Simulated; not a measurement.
Program: an electronic-structure code. Geometries: PBE0-D4/def2-TZVP. ΔE: electronic, gas phase. CCSD(T)/CBS is the MP2 limit (def2-TZVPP, def2-QZVPP) plus CCSD(T) − MP2 in def2-TZVPP, frozen cores. Elements past krypton have def2 core potentials. For Sn outer-core shells are correlated without core-valence functions, which leaves a few kJ/mol of doubt a bond. One conformer a species, not always the lowest.

`C[CH](Cl)[SnH3]` + `NCF` → `N[CH](F)[SnH3]` + `CCCl`  (formal exchange of groups at the Sn–C bond)

```csv
species,HF/CBS(def2) energy (Eh)
`C[CH](Cl)[SnH3]`,-752.69226
`NCF`,-194.17707
`N[CH](F)[SnH3]`,-408.65300
`CCCl`,-538.21230
```

(1) Work out ΔE.

Largest T1 diagnostic among the species: 0.013.

Results:

(1) ΔE = (-408.65300) + (-538.21230) − (-752.69226) − (-194.17707) = 0.00403 Eh = +2.5 kcal/mol. CCSD(T)/CBS gives +3.3 kcal/mol.

The D4 term adds +0.9 kcal/mol with B3LYP and +0.5 kcal/mol with PBE0; it sums over pairs of atoms, weighted by their polarisabilities, and B3LYP, whose exchange is more repulsive, gets the larger term. From PBE to PBE0 (25 % exact exchange), in def2-TZVPP and without D4, ΔE moves by +0.7 kcal/mol.

B3LYP here is the variant with VWN-RPA as its local correlation; programs differ in this.

Wall times of runs on species here (7 to 11 atoms): PBE0-D4/def2-TZVPP single point (4 runs), 1.1 to 3.1 s each; CCSD(T)/def2-TZVPP single point (4 runs), 13 s to 3 min each. They ran on 2 to 4 threads of Arm Neoverse V1 or Arm Neoverse V2. The hosts were shared, so the times are rough. The program was a development build.
